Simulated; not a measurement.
`C[S][Sn][F]` + NH₃ → `C[S][Sn][NH2]` + H–F at 400 K and 1 bar (ligand exchange at the Sn–F bond).

Computed with an electronic-structure code on PBE0-D4/def2-TZVP structures; ΔE is electronic, products minus reactants. CCSD(T)/CBS adds triple-zeta CCSD(T) − MP2 to the extrapolated MP2 energy (def2 sets, frozen cores). This one scheme is used for every species. def2 core potentials past Kr. For Sn outer-core shells are correlated without core-valence functions, which leaves a few kJ/mol of doubt a bond. One conformer a species, not always the lowest.

| species | CCSD(T)/CBS energy (Eh) | H − E (kJ/mol) | S (J/(mol·K)) |
| --- | --- | --- | --- |
| `C[S][Sn][F]` | -751.53065 | 134.7 | 370.2 |
| NH₃ | -56.50880 | 104.2 | 203.1 |
| `C[S][Sn][NH2]` | -707.61808 | 199.5 | 386.1 |
| H–F | -100.39570 | 36.5 | 182.2 |

H − E and S are ideal-gas, rigid-rotor, harmonic terms from PBE0-D4/def2-TZVP, for one conformer and one mirror image of each species. 1 Eh = 2625.50 kJ/mol, R = 8.31446 J/(mol·K).

**Question.** By hand: ΔE, ΔH, ΔS and ΔG.

**Answer.** ΔE = (-707.61808) + (-100.39570) − (-751.53065) − (-56.50880) = 0.02567 Eh = 67.4 kJ/mol. Δ(H − E) = 199.5 + 36.5 − 134.7 − 104.2 = -2.9, so ΔH = 64.5 kJ/mol. ΔS = 386.1 + 182.2 − 370.2 − 203.1 = -5.0 J/(mol·K). ΔG = 64.5 − 400 × (-5.0)/1000 = 66.5 kJ/mol.

**Question.** By hand: the equilibrium constant, and the temperature at which ΔG would vanish if ΔH and ΔS stayed fixed.

**Answer.** log₁₀ K = −ΔG/(RT ln 10) = -8.7. ΔH and −TΔS have one sign here, so there is no such temperature.

The number of gas molecules stays the same, so ΔS is small and ΔH decides. A doubt of 5 kJ/mol in ΔE shifts log₁₀ K by 0.7 here. Other conformers and mirror images would add mixing entropy, several J/(mol·K) or more a flexible species. These are equilibria of isolated gas molecules and say nothing of rates. Largest T1 diagnostic: 0.016 (customary marks: 0.02 for closed shells, 0.045 for open ones).

ΔS is within the doubt of such terms, so its sign, and with it that verdict, could turn.

Wall-clock times of runs on species here (2 to 9 atoms): PBE0-D4/def2-TZVP relaxation (4 runs), 0.76 to 37 s each; PBE0-D4/def2-TZVP vibrational analysis (4 runs), 1.2 s to 2.3 min each. They ran on 2 to 4 threads of AMD EPYC 7R13 or Arm Neoverse V2 (where recorded). Some hosts were shared, and the program was a development build.
